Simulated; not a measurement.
C24H8ClCoN8⁺, that is CoCl tetracyanoporphyrin with one electron fewer. The state is a doublet with charge 1. Geometry PBE-D4/def2-SVP, that of the neutral singlet; atoms count from 1.

| atom | x (Å) | y (Å) | z (Å) |
| --- | --- | --- | --- |
| N1 | -3.004 | 1.679 | 4.961 |
| C2 | -2.425 | 1.374 | 3.987 |
| C3 | -1.720 | 1.008 | 2.796 |
| C4 | -0.343 | 1.257 | 2.739 |
| C5 | 0.390 | 1.866 | 3.822 |
| C6 | 1.692 | 1.933 | 3.412 |
| C7 | 1.728 | 1.363 | 2.087 |
| N8 | 0.474 | 0.969 | 1.662 |
| C9 | 2.907 | 1.242 | 1.341 |
| C10 | 4.129 | 1.702 | 1.927 |
| N11 | 5.130 | 2.085 | 2.407 |
| C12 | 2.956 | 0.679 | 0.060 |
| C13 | 4.179 | 0.547 | -0.693 |
| C14 | 3.839 | -0.057 | -1.871 |
| C15 | 2.415 | -0.281 | -1.814 |
| N16 | 1.866 | 0.193 | -0.637 |
| C17 | 1.699 | -0.899 | -2.846 |
| C18 | 2.418 | -1.330 | -4.006 |
| N19 | 3.007 | -1.679 | -4.960 |
| C20 | 0.318 | -1.128 | -2.798 |
| C21 | -0.408 | -1.774 | -3.864 |
| C22 | -1.711 | -1.835 | -3.457 |
| C23 | -1.755 | -1.226 | -2.150 |
| N24 | -0.512 | -0.769 | -1.753 |
| C25 | -2.931 | -1.118 | -1.398 |
| C26 | -4.143 | -1.637 | -1.957 |
| N27 | -5.138 | -2.057 | -2.417 |
| C28 | -2.982 | -0.541 | -0.123 |
| C29 | -4.198 | -0.449 | 0.648 |
| C30 | -3.857 | 0.149 | 1.829 |
| C31 | -2.440 | 0.410 | 1.755 |
| N32 | -1.905 | 0.008 | 0.546 |
| H33 | -0.055 | 2.194 | 4.768 |
| H34 | 2.565 | 2.327 | 3.943 |
| H35 | 5.163 | 0.880 | -0.345 |
| H36 | 4.479 | -0.334 | -2.716 |
| H37 | 0.042 | -2.128 | -4.798 |
| H38 | -2.580 | -2.250 | -3.979 |
| H39 | -5.178 | -0.803 | 0.310 |
| H40 | -4.491 | 0.401 | 2.686 |
| Co41 | 0.002 | -0.012 | 0.005 |
| Cl42 | 0.376 | -1.958 | 0.889 |

Single mean-field runs in def2-TZVP are fitted with def2-universal-jkfit. The charge 1 doublet is spin-contaminated (final ⟨S²⟩ up to 1.11, 0.75 for a pure state).

**Question.** Estimate the Mulliken populations of the heavy atoms from the PBE0/def2-TZVP orbitals of the program.

**Answer.** 
```json
{"atom": "N1", "charge (e)": "0.05", "spin (α − β)": "-0.04", "d electrons": "–"}
{"atom": "C2", "charge (e)": "-0.27", "spin (α − β)": "0.02", "d electrons": "–"}
{"atom": "C3", "charge (e)": "0.09", "spin (α − β)": "-0.12", "d electrons": "–"}
{"atom": "C4", "charge (e)": "0.22", "spin (α − β)": "0.21", "d electrons": "–"}
{"atom": "C5", "charge (e)": "-0.17", "spin (α − β)": "0.02", "d electrons": "–"}
{"atom": "C6", "charge (e)": "-0.17", "spin (α − β)": "0.02", "d electrons": "–"}
{"atom": "C7", "charge (e)": "0.22", "spin (α − β)": "0.22", "d electrons": "–"}
{"atom": "N8", "charge (e)": "-0.02", "spin (α − β)": "-0.09", "d electrons": "–"}
{"atom": "C9", "charge (e)": "0.10", "spin (α − β)": "-0.13", "d electrons": "–"}
{"atom": "C10", "charge (e)": "-0.27", "spin (α − β)": "0.02", "d electrons": "–"}
{"atom": "N11", "charge (e)": "0.05", "spin (α − β)": "-0.04", "d electrons": "–"}
{"atom": "C12", "charge (e)": "0.22", "spin (α − β)": "0.22", "d electrons": "–"}
{"atom": "C13", "charge (e)": "-0.17", "spin (α − β)": "0.02", "d electrons": "–"}
{"atom": "C14", "charge (e)": "-0.17", "spin (α − β)": "0.02", "d electrons": "–"}
{"atom": "C15", "charge (e)": "0.22", "spin (α − β)": "0.21", "d electrons": "–"}
{"atom": "N16", "charge (e)": "-0.02", "spin (α − β)": "-0.09", "d electrons": "–"}
{"atom": "C17", "charge (e)": "0.09", "spin (α − β)": "-0.12", "d electrons": "–"}
{"atom": "C18", "charge (e)": "-0.27", "spin (α − β)": "0.02", "d electrons": "–"}
{"atom": "N19", "charge (e)": "0.05", "spin (α − β)": "-0.04", "d electrons": "–"}
{"atom": "C20", "charge (e)": "0.22", "spin (α − β)": "0.21", "d electrons": "–"}
{"atom": "C21", "charge (e)": "-0.17", "spin (α − β)": "0.02", "d electrons": "–"}
{"atom": "C22", "charge (e)": "-0.17", "spin (α − β)": "0.02", "d electrons": "–"}
{"atom": "C23", "charge (e)": "0.22", "spin (α − β)": "0.21", "d electrons": "–"}
{"atom": "N24", "charge (e)": "-0.02", "spin (α − β)": "-0.06", "d electrons": "–"}
{"atom": "C25", "charge (e)": "0.09", "spin (α − β)": "-0.11", "d electrons": "–"}
{"atom": "C26", "charge (e)": "-0.27", "spin (α − β)": "0.02", "d electrons": "–"}
{"atom": "N27", "charge (e)": "0.05", "spin (α − β)": "-0.04", "d electrons": "–"}
{"atom": "C28", "charge (e)": "0.23", "spin (α − β)": "0.21", "d electrons": "–"}
{"atom": "C29", "charge (e)": "-0.17", "spin (α − β)": "0.02", "d electrons": "–"}
{"atom": "C30", "charge (e)": "-0.17", "spin (α − β)": "0.02", "d electrons": "–"}
{"atom": "C31", "charge (e)": "0.22", "spin (α − β)": "0.21", "d electrons": "–"}
{"atom": "N32", "charge (e)": "-0.02", "spin (α − β)": "-0.06", "d electrons": "–"}
{"atom": "Co41", "charge (e)": "-0.24", "spin (α − β)": "0.10", "d electrons": "7.60"}
{"atom": "Cl42", "charge (e)": "-0.20", "spin (α − β)": "-0.04", "d electrons": "–"}
```
Mulliken values depend strongly on the basis.

**Question.** Where does the spin sit?

**Answer.** Summed by element: N -0.48, C 1.44, H -0.02, Co 0.10, Cl -0.04, of 1 unpaired in all. Largest on single atoms: C7 0.22, C12 0.22, C20 0.21.

**Question.** And the Mayer bond orders between heavy atoms (over 0.3, the first 40 of 41)?

**Answer.** N8–Co41 0.75 (1.98 Å); N16–Co41 0.75 (1.98 Å); N24–Co41 0.75 (1.98 Å); N32–Co41 0.75 (1.98 Å); Co41–Cl42 1.11 (2.17 Å); N1–C2 2.97 (1.17 Å); C2–C3 1.00 (1.43 Å); C3–C4 1.23 (1.40 Å); C3–C31 1.23 (1.40 Å); C4–C5 1.12 (1.44 Å); C4–N8 1.23 (1.38 Å); C5–C6 1.59 (1.37 Å); C6–C7 1.12 (1.44 Å); C7–N8 1.23 (1.38 Å); C7–C9 1.23 (1.40 Å); C9–C10 1.00 (1.43 Å); C9–C12 1.23 (1.40 Å); C10–N11 2.97 (1.17 Å); C12–C13 1.12 (1.44 Å); C12–N16 1.23 (1.38 Å); C13–C14 1.59 (1.37 Å); C14–C15 1.12 (1.44 Å); C15–N16 1.23 (1.38 Å); C15–C17 1.23 (1.40 Å); C17–C18 1.00 (1.43 Å); C17–C20 1.23 (1.40 Å); C18–N19 2.97 (1.17 Å); C20–C21 1.12 (1.44 Å); C20–N24 1.23 (1.38 Å); C21–C22 1.59 (1.37 Å); C22–C23 1.12 (1.44 Å); C23–N24 1.23 (1.38 Å); C23–C25 1.23 (1.40 Å); C25–C26 1.00 (1.43 Å); C25–C28 1.23 (1.40 Å); C26–N27 2.97 (1.17 Å); C28–C29 1.12 (1.44 Å); C28–N32 1.23 (1.38 Å); C29–C30 1.59 (1.37 Å); C30–C31 1.12 (1.44 Å).
